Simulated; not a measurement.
Program: an electronic-structure code.

input.yaml

```yaml
crystal:
  periodic: [false, false, false]
  atoms:
    - { symbol: Si, position_ang: [0.360355, -0.077488, -0.078383] }
    - { symbol: Cl, position_ang: [0.274062, -0.271682, 1.993649] }
    - { symbol: H, position_ang: [1.760313, 0.295285, -0.439309] }
    - { symbol: H, position_ang: [-0.674849, 0.911961, -0.495027] }
    - { symbol: F, position_ang: [0.016836, -1.523992, -0.742734] }
    - { symbol: Br, position_ang: [-3.515577, 0.43078, 1.598235] }
    - { symbol: H, position_ang: [-2.173541, 0.129136, 2.03887] }
basis:
  gaussian: { orbitals: def2-SVP }
hamiltonian:
  xc: pbe
neb:
  order_check: false
  images: 9
  f_tol: 0.03
  max_iterations: 8
  final_atoms:
    - { symbol: Si, position_ang: [-0.37769527, -0.27696054, -0.3589074] }
    - { symbol: Cl, position_ang: [-0.08612255, 1.10867128, 2.93907703] }
    - { symbol: H, position_ang: [0.71483243, -0.95477526, 0.39658583] }
    - { symbol: H, position_ang: [-0.28010521, 1.20903475, -0.43745578] }
    - { symbol: F, position_ang: [-0.40341057, -0.87375545, -1.8773957] }
    - { symbol: Br, position_ang: [-2.33678361, -0.80423128, 0.60968389] }
    - { symbol: H, position_ang: [-1.18311622, 0.48601651, 2.60371312] }
  initial_path:
    images:
      - { positions_ang: [[0.360355, -0.077488, -0.078383], [0.274062, -0.271682, 1.993649], [1.760313, 0.295285, -0.439309], [-0.674849, 0.911961, -0.495027], [0.016836, -1.523992, -0.742734], [-3.515577, 0.43078, 1.598235], [-2.173541, 0.129136, 2.03887]] }
      - { positions_ang: [[0.29165989, -0.05786365, -0.05895862], [0.20662524, -0.21702097, 2.09439426], [1.68986173, 0.24909661, -0.43594545], [-0.67775109, 0.96861929, -0.49232445], [-0.12178122, -1.47796761, -0.7028884], [-3.30928527, 0.33310373, 1.43076173], [-2.03173028, 0.09603259, 2.04026193]] }
      - { positions_ang: [[0.22296477, -0.03823929, -0.03953424], [0.13918848, -0.16235994, 2.19513952], [1.61941047, 0.20290823, -0.4325819], [-0.68065319, 1.02527758, -0.48962191], [-0.26039843, -1.43194323, -0.66304281], [-3.10299354, 0.23542747, 1.26328846], [-1.88991955, 0.06292919, 2.04165387]] }
      - { positions_ang: [[0.15426966, -0.01861494, -0.02010985], [0.07175172, -0.10769891, 2.29588479], [1.5489592, 0.15671984, -0.42921836], [-0.68355528, 1.08193587, -0.48691936], [-0.39901565, -1.38591884, -0.62319721], [-2.89670182, 0.1377512, 1.09581519], [-1.74810883, 0.02982578, 2.0430458]] }
      - { positions_ang: [[0.08557454, 0.00100941, -0.00068547], [0.00431496, -0.05303788, 2.39663005], [1.47850794, 0.11053146, -0.42585481], [-0.68645738, 1.13859416, -0.48421682], [-0.53763286, -1.33989446, -0.58335162], [-2.69041009, 0.04007494, 0.92834192], [-1.60629811, -0.00327762, 2.04443774]] }
      - { positions_ang: [[0.01687943, 0.02063377, 0.01873891], [-0.0631218, 0.00162314, 2.49737531], [1.40805667, 0.06434307, -0.42249126], [-0.68935947, 1.19525245, -0.48151427], [-0.67625008, -1.29387007, -0.54350602], [-2.48411836, -0.05760133, 0.76086865], [-1.46448739, -0.03638103, 2.04582967]] }
      - { positions_ang: [[-0.06203551, -0.0388851, -0.05679035], [-0.06772195, 0.22303277, 2.58571566], [1.26941182, -0.13948059, -0.25867584], [-0.60750862, 1.19800891, -0.47270257], [-0.62168218, -1.20984715, -0.81028396], [-2.45465141, -0.20692732, 0.7306317], [-1.40821315, 0.06809848, 2.15740636]] }
      - { positions_ang: [[-0.14095045, -0.09840396, -0.13231961], [-0.0723221, 0.4444424, 2.674056], [1.13076698, -0.34330426, -0.09486042], [-0.52565777, 1.20076537, -0.46389087], [-0.56711428, -1.12582422, -1.07706189], [-2.42518446, -0.35625331, 0.70039475], [-1.35193892, 0.17257799, 2.26898305]] }
      - { positions_ang: [[-0.21986539, -0.15792282, -0.20784887], [-0.07692225, 0.66585203, 2.76239634], [0.99212213, -0.54712793, 0.06895499], [-0.44380691, 1.20352183, -0.45507917], [-0.51254637, -1.0418013, -1.34383983], [-2.39571751, -0.5055793, 0.6701578], [-1.29566469, 0.27705749, 2.38055974]] }
      - { positions_ang: [[-0.29878033, -0.21744168, -0.28337814], [-0.0815224, 0.88726165, 2.85073669], [0.85347728, -0.75095159, 0.23277041], [-0.36195606, 1.20627829, -0.44626748], [-0.45797847, -0.95777838, -1.61061777], [-2.36625056, -0.65490529, 0.63992085], [-1.23939045, 0.381537, 2.49213643]] }
      - { positions_ang: [[-0.37769527, -0.27696054, -0.3589074], [-0.08612255, 1.10867128, 2.93907703], [0.71483243, -0.95477526, 0.39658583], [-0.28010521, 1.20903475, -0.43745578], [-0.40341057, -0.87375545, -1.8773957], [-2.33678361, -0.80423128, 0.60968389], [-1.18311622, 0.48601651, 2.60371312]] }
  spring: -5.0
```

Launched with:

```bash
$ dft run input.yaml --threads 2 --pin off --max-ram 3072MiB --backend cpu --events-out ev --progress --plain --runs-dir out
```

**Question.** Does this input run?

**Answer.** The program refused the input.

```
Error: invalid value for `neb.spring`: must be finite and > 0; got -5 eV/Å²
```

Time and hardware: the PBE/def2-SVP path search behind this (7 atoms in its input) lasted 0.03 s of wall time on 2 threads of Arm Neoverse V1. The host was shared, so the time is rough. The program was a development build.
